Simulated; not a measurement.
Two structures of CH$_{5}$GaOS, singlet, reached by relaxing down either side of one saddle point (PBE0-D4/def2-TZVP). Energies are electronic, without zero-point energy. Program: an electronic-structure code. Basis: def2-TZVPP and def2-QZVPP. Cores are frozen in the correlated methods. Filled d shells of the heavier atoms are correlated. The def2 sets are not built for correlating such inner shells, so the correlated values are less sure here. Extrapolation: Hartree–Fock as exp(−7.88 √X), correlation as X^−2.97. First:

Ga1  (-0.464, -0.061, 1.204)
O2  (0.247, 0.375, -0.369)
C3  (0.377, -0.533, -1.432)
S4  (-0.502, 1.614, 2.611)
H5  (0.071, 2.438, 1.716)
H6  (-0.987, -1.498, 1.483)
H7  (1.432, -0.632, -1.711)
H8  (-0.171, -0.166, -2.307)
H9  (-0.003, -1.537, -1.195)
(Å)

Second:

Ga1  (-0.860, -0.071, 1.710)
O2  (0.596, 0.085, 0.142)
C3  (0.436, -0.269, -1.231)
S4  (-0.840, 1.909, 2.219)
H5  (0.659, 1.051, 0.259)
H6  (-1.189, -1.576, 1.628)
H7  (1.346, -0.033, -1.785)
H8  (-0.415, 0.250, -1.677)
H9  (0.266, -1.344, -1.266)
(Å)

Problem. Which bonds change from the first to the second?

Solution. CH₅GaOS ([CH3][O][GaH][SH]) → CH₄O ([CH3][OH]) + GaHS ([S][GaH]) (still joined by a long Ga–O bond); bonds formed: O2–H5; bonds broken: S4–H5; bonds weakened to dative contacts: Ga1–O2.

Problem. Give the saddle point's structure and its height above each. (Judge from chemistry; the value comes from the calculation.)

Solution. Computed: 114.9 kJ/mol above the first and 50.5 kJ/mol above the second (CCSD(T) at an estimated basis limit (MP2 extrapolated from triple and quadruple zeta, plus CCSD(T) − MP2 in triple zeta)).
| atom | x (Å) | y (Å) | z (Å) |
| --- | --- | --- | --- |
| Ga1 | -0.7425 | -0.2112 | 1.5753 |
| O2 | 0.5375 | 0.0400 | 0.1493 |
| C3 | 0.4423 | -0.2586 | -1.2281 |
| S4 | -0.5431 | 1.8732 | 1.8532 |
| H5 | 0.3183 | 1.2111 | 0.6095 |
| H6 | -1.2878 | -1.6293 | 1.8341 |
| H7 | 1.3681 | 0.0375 | -1.7260 |
| H8 | -0.3951 | 0.2709 | -1.6965 |
| H9 | 0.3023 | -1.3336 | -1.3707 |

The T1 diagnostic stays at or below 0.016.

Labels in which every atom is bracketed show which atoms are joined, not bond orders.

For scale, one of the runs: CCSD(T)/def2-TZVPP, 222 basis functions, launched by `dft run in.yaml --threads 4 --pin off --events-out ev --progress --plain --max-ram 9574MiB`. Hardware: 4 CPU threads of an Intel Xeon, shared host. Wall time 2.3 min; peak host memory 3.4 GiB.
